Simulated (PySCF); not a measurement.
Choosing a molecule for a target property.

Each SMILES stands for a single optimised conformer of the isolated species, non-relativistic unless stated. Electronic properties by PySCF.

Dipoles, sizes and rotational constants follow the conformer. The torsions of the flexible species, by atom-mapped SMILES:
- `[CH3:1][CH2:2][Si:3]1([CH:4]([Cl:5])[Cl:6])[CH2:7][S:8][CH2:9]1`: C1–C2–Si3–C4 -59°, C2–Si3–C4–Cl5 -47°
- `[CH3:1][Si@@:2]1([NH2:3])[SiH2:4][SiH2:5][Si@@H:6]1[NH2:7]`: H–N3–Si2–C1 45°, H–N3–Si2–C1 -177°, H–N7–Si6–Si5 65°, H–N7–Si6–Si5 -160°
- `[CH3:1]/[CH:2]=[N:3]\[CH:4]=[O:5]`: C2–N3–C4–O5 -85°
- `[SiH3:1][NH:2][Si@@H:3]1[SiH2:4][CH2:5][N:6]1[SiH3:7]`: Si1–N2–Si3–Si4 48°
- `[CH3:1][CH2:2][N:3]=[C:4]=[O:5]`: C1–C2–N3–C4 -27°
- `[SiH3:1][NH:2][Si@@H:3]1[CH2:4][SiH2:5][N:6]1[SiH3:7]`: Si1–N2–Si3–C4 169°
- `[CH3:1][Si@@:2]1([NH2:3])[SiH2:4][SiH2:5][Si@H:6]1[NH2:7]`: H–N3–Si2–C1 -43°, H–N3–Si2–C1 177°, H–N7–Si6–Si5 42°, H–N7–Si6–Si5 179°
- `[CH2:1]=[C:2]([C:3]#[C:4][CH3:5])[C:6]([NH2:7])=[O:8]`: C1–C2–C6–N7 180°, H–N7–C6–C2 0°, H–N7–C6–C2 180°
- `[NH2:1][c:2]1[cH:3][cH:4][c:5]([OH:6])[cH:7][cH:8]1`: H–N1–C2–C3 -160°, H–N1–C2–C3 -23°, H–O6–C5–C4 -179°
- `[CH3:1][Si:2]([CH3:3])([CH3:4])[n:5]1[n:6][cH:7][c:8]([C:9]#[N:10])[n:11]1`: C1–Si2–N5–N6 174°

Question: Wanted: dipole moment above 4 D (PBE0/pcSseg-1) and smallest rotational constant above 2 GHz (GFN2-xTB), at GFN2-xTB geometries. Which candidate meets both?
A. `C[C@@H]1[SiH2]C=C1C#CC1CC1`
B. `C/C=N\C=O`
C. `[SiH2]1CN([Si@@H]1N[SiH3])[SiH3]`
D. `CCN=C=O`
E. `[SiH3]N[Si@@H]1C[SiH2]N1[SiH3]`
F. `CC[Si]1(C(Cl)Cl)CSC1`
G. `C[Si@@]1(N)[SiH2][SiH2][Si@@H]1N`

Answer: B. Computed values:
```csv
species,dipole moment,smallest rotational constant
[SiH2]1CN([Si@@H]1N[SiH3])[SiH3],0.92 D,0.707 GHz
CC[Si]1(C(Cl)Cl)CSC1,1.17 D,0.537 GHz
[SiH3]N[Si@@H]1C[SiH2]N1[SiH3],1.34 D,0.635 GHz
C[C@@H]1[SiH2]C=C1C#CC1CC1,1.55 D,0.428 GHz
C[Si@@]1(N)[SiH2][SiH2][Si@@H]1N,2.16 D,0.761 GHz
CCN=C=O,3.29 D,2.510 GHz
C/C=N\C=O,4.41 D,2.833 GHz
```

Question: Wanted: HOMO–LUMO gap between 6.5 eV and 6.8 eV (PBE0/pcSseg-1) and HOMO energy below -6.6 eV (PBE0/pcSseg-1), at GFN2-xTB geometries. Which candidate meets both?
A. `Nc1ccc(O)cc1`
B. `C[Si](C)(C)N1N=CC(C#N)=N1`
C. `CC[Si]1(C(Cl)Cl)CSC1`
D. `C[Si@@]1(N)[SiH2][SiH2][Si@H]1N`
E. `C(C(C(=O)N)=C)#CC`
F. `C/C=N\C=O`
G. `N([Si@H]1N(C[SiH2]1)[SiH3])[SiH3]`

Answer: G. Computed values:
| species | HOMO–LUMO gap | HOMO energy |
| --- | --- | --- |
| C[Si@@]1(N)[SiH2][SiH2][Si@H]1N | 4.42 eV | -5.93 eV |
| Nc1ccc(O)cc1 | 5.33 eV | -5.43 eV |
| C(C(C(=O)N)=C)#CC | 5.70 eV | -7.06 eV |
| CC[Si]1(C(Cl)Cl)CSC1 | 6.09 eV | -6.45 eV |
| C/C=N\C=O | 6.42 eV | -7.32 eV |
| N([Si@H]1N(C[SiH2]1)[SiH3])[SiH3] | 6.60 eV | -6.77 eV |
| C[Si](C)(C)N1N=CC(C#N)=N1 | 6.91 eV | -8.07 eV |

Run times: 11 timed runs behind this (PBE0/pcSseg-1 NMR shielding; inputs of 10 to 22 atoms) took 14 s to 2.2 min of wall time each (median 54 s), on one thread of various Arm Neoverse and Intel Xeon processors (where recorded). Some hosts were shared with other jobs.
